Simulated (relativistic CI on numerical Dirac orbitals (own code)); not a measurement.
# Magnetism of Cm5+, 5f5, in a crystal field

Calculated by Dirac-Coulomb-Breit CI, orbitals from a KLI potential per configuration, model QED, valence Slater integrals scaled by 0.8, one configuration in a parametric crystal field (own radial code).

Field parameters in Wybourne normalisation; cubic f-shell fields have B⁴₄ = √(5/14) B⁴₀ and B⁶₄ = −√(7/2) B⁶₀. The field is a parameter set, without covalency.

S is read from ⟨S²⟩ = S(S + 1).

Powder χT (cm³ K mol⁻¹) by Van Vleck's formula, with temperature-independent terms:

```tsv
Field	2 K	5 K	10 K	20 K	50 K	100 K	200 K	300 K
D3d, B20 = -6040, B40 = -2220, B43 = -4670, B60 = -680, B63 = -630, B66 = 1880 cm⁻¹	0.106	0.107	0.108	0.11	0.117	0.127	0.149	0.171
Oh, B40 = 5220, B60 = 2110 cm⁻¹	0.188	0.189	0.192	0.197	0.212	0.232	0.252	0.265
```

**Question.** For D3d, B20 = -6040, B40 = -2220, B43 = -4670, B60 = -680, B63 = -630, B66 = 1880 cm⁻¹: what effective moment follows at 300 K?

**Answer.** μ_eff = √(8χT) = 1.17 μB. The LS value g√(J(J + 1)) of the free ion's ⁶H°5/2 level is 0.85 μB. The level holds only 60 % of that term, so intermediate coupling accounts for much of any difference.
